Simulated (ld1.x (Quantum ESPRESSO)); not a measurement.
# What one change does to a pseudopotential (Po, ultrasoft)

- Element: Po
- Generator: ld1.x (Quantum ESPRESSO) 7.5
- Type: ultrasoft
- Functional: PBEsol
- Relativity: scalar-relativistic
- Frozen core: [Xe] 4f14 5d10
- Valence charge: 6
- Reference configuration: 6s1.75 6p4.25
- Partial waves: 6s (bound): rcut 1.75, rcutus 2.10 bohr; 6s channel at 2 Ry: rcut 1.75, rcutus 2.10 bohr; 6p (bound): rcut 2.30, rcutus 2.55 bohr; 6p channel at 0.05 Ry: rcut 2.30, rcutus 2.55 bohr
- Local potential: all-electron potential smoothed inside 2.50 bohr (lloc = -1)
- Core correction: a·sin(br)/r model core, default radius (core density twice the valence density)
- Augmentation charge: built from norm-conserving waves at rcut, not smoothed further

All-electron outer shells of the reference configuration (PBEsol, scalar-relativistic, ld1.x):

```json
{"shell": "5p", "level (eV)": "-106.57", "outermost node (bohr)": "0.47", "outermost maximum (bohr)": "0.83"}
{"shell": "5d", "level (eV)": "-33.60", "outermost node (bohr)": "0.50", "outermost maximum (bohr)": "0.99"}
{"shell": "6s", "level (eV)": "-17.22", "outermost node (bohr)": "0.96", "outermost maximum (bohr)": "1.79"}
{"shell": "6p", "level (eV)": "-5.81", "outermost node (bohr)": "1.11", "outermost maximum (bohr)": "2.30"}
```

Change: wave 6s channel at 2 Ry: rcut 1.75, rcutus 2.10 bohr becomes 6s channel at 2.2 Ry: rcut 1.75, rcutus 2.10 bohr.

Cutoffs: the cutoffs (Ry, on a coarse ladder) from which the occupation-weighted sum of valence levels, in a spherical-Bessel basis at the reference potential, stays within 10 and 1 mRy of its value at 400 Ry; they do not see the model core or the augmentation charge, which bear on the density cutoff. Errors are all-electron minus pseudo energies relative to the spin-unpolarised reference configuration.

What does the change do?

The potential gets harder (8 Ry and 12 Ry → 8 Ry and 15 Ry); the errors of the 7 common tests hardly move; neither file shows a bound ghost.

| quantity | base | changed |
| --- | --- | --- |
| cutoff, loose | 8 Ry | 8 Ry |
| cutoff, tight | 12 Ry | 15 Ry |
| bound ghosts | none | none |
| error for 6s2 6p4, meV [ΔE -2.84 eV] | -1.2 | -1.2 |
| error for 6s2 6p3, meV [ΔE 6.41 eV] | -8.2 | -8.2 |
| error for 6s2 6p2, meV [ΔE 23.46 eV] | -49 | -49 |
| error for 6s1 6p5, meV [ΔE 8.65 eV] | -18 | -18 |
| error for 6s2 6p0, meV [ΔE 83.64 eV] | -424 | -426 |
| error for 6s1 6p4, meV [ΔE 18.60 eV] | -42 | -42 |
| error for 6s2 6p4.3, meV [ΔE -4.23 eV] | -1.6 | -1.6 |
| s: phases at 2.75 bohr within 0.05 rad from the reference energy up to (Ry; the scan ends near 5) | to the end of the scan | to the end of the scan |
| p: phases at 2.75 bohr within 0.05 rad from the reference energy up to (Ry; the scan ends near 5) | 3.8 | 3.8 |
| lowest overlap eigenvalue by channel | s 0.42, p 0.51 | s 0.46, p 0.51 |

Run times: of two timed runs behind this, the shorter needed 1.6 s of wall time and the longer 1.8 s, on one thread (processor not recorded).
